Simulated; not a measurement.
Gas-phase electronic energies from the program, PBE0-D4/def2-TZVP geometries. CBS: MP2 limit from def2 TZ/QZ plus the TZ coupled-cluster correction, frozen cores. Functionals use def2-TZVPP. For Br outer-core shells are correlated without core-valence functions, which leaves a few kJ/mol of doubt a bond. Scalar relativity is left out up to krypton. Each species was taken in one conformer, which may not be the lowest.

Consider the formal exchange of groups at the Si–C bond: `C[SiH2]BO` + `BBr` → `B[SiH2]BO` + `CBr`.

```csv
level,ΔE (kJ/mol)
PBE-D4,145.7
r2SCAN,154.3
HF/def2-TZVPP,160.6
MP2/CBS(def2),170.5
```

Q: What does CCSD(T)/CBS give? (An estimate is asked.)

A: The calculation gave: +160.1 kJ/mol. The listed levels differ from it by -14.4, -5.8, 0.5, 10.4 kJ/mol.

Largest T1 diagnostic among the species: 0.016.

At CCSD(T), def2-SVP lies +6.6 kJ/mol from the extrapolated value and def2-TZVPP −1.9 kJ/mol. From r2SCAN to r2SCAN0 (25 % exact exchange), in def2-TZVPP and without D4, ΔE moves by +4.5 kJ/mol. Leaving LDA and LC-ωPBE aside and taking each functional with its dispersion term where it has one, the values, not all of them listed here, spread over 16.9 kJ/mol, from revPBE-D4 to PBE-QIDH. LDA lies +7.4 kJ/mol from PBE without D4.

CCSD(T)/CBS has its own doubt, a few kJ/mol and more with outer-core shells, so smaller differences from it don't rank the levels.

Wall-clock times of runs on species here (4 to 11 atoms): revPBE-D4/def2-TZVPP single point (4 runs), 1.2 to 2.8 s each; PBE-D4/def2-TZVPP single point (4 runs), 1.4 to 3.5 s each; PBE0-D4/def2-TZVP relaxation (4 runs), 7 to 39 s each; PBE0-D4/def2-TZVP vibrational analysis (4 runs), 18 s to 2.9 min each. They ran on 2 threads of Arm Neoverse V1 or Intel Xeon Platinum 8488C (where recorded). Some hosts were shared, and the program was a development build.
